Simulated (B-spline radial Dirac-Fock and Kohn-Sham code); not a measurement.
# Electron momentum distribution of Ra²⁷⁺: Compton profiles

System: the Ra²⁷⁺ ion, configuration [Kr] 4d10 4f14 5s1.

Calculated with a radial finite-basis atomic code, using the impulse approximation on relativistic Hartree-Fock (Dirac-Fock) wave functions, averaged over the configuration. pz is in atomic units of momentum; subshell profiles are per electron, for a selection of subshells; open shells are spread over both j values by their weights.

```csv
pz,J total,J 3d3/2,J 4p1/2,J 4f5/2,J 5s1/2
0,3.063,0.0257,0.0773,0.0492,0.220
0.27,3.057,0.0257,0.0773,0.0492,0.215
0.38,3.051,0.0257,0.0773,0.0492,0.211
0.53,3.040,0.0257,0.0773,0.0492,0.203
0.74,3.019,0.0257,0.0773,0.0492,0.188
1,2.986,0.0257,0.0772,0.0492,0.166
1.4,2.925,0.0257,0.0768,0.0492,0.127
2,2.823,0.0257,0.0754,0.0492,0.0752
2.8,2.688,0.0257,0.0711,0.0491,0.0377
3.9,2.483,0.0257,0.0600,0.0485,0.0296
5.4,2.104,0.0256,0.0391,0.0453,0.0226
7.6,1.491,0.0251,0.0148,0.0347,0.00598
11,0.8569,0.0225,0.00547,0.0168,0.00380
15,0.4975,0.0172,0.00482,0.00580,0.00134
21,0.2543,0.00901,0.00161,0.00110,0.000379
29,0.1219,0.00305,0.000344,0.000136,0.000266
40,0.05348,0.000643,0.000294,1.12e-05,5.24e-05
56,0.02119,8.18e-05,0.000149,< 1e-6,1.18e-05
```

J(0) = 3.063. The 4f7/2 subshell gives the largest part, 13 %.

Mean momentum ⟨p⟩ by subshell (a.u.): 1s1/2 102, 2s1/2 36.5, 2p1/2 47.5, 2p3/2 39.2, 3s1/2 18.2, 3p1/2 21.7, 3p3/2 19.2, 3d3/2 23.1, 3d5/2 22.3, 4s1/2 9.72, 4p1/2 11.0, 4p3/2 9.97, 4d3/2 11.2, 4d5/2 10.9, 4f5/2 11.9, 4f7/2 11.8, 5s1/2 5.56.
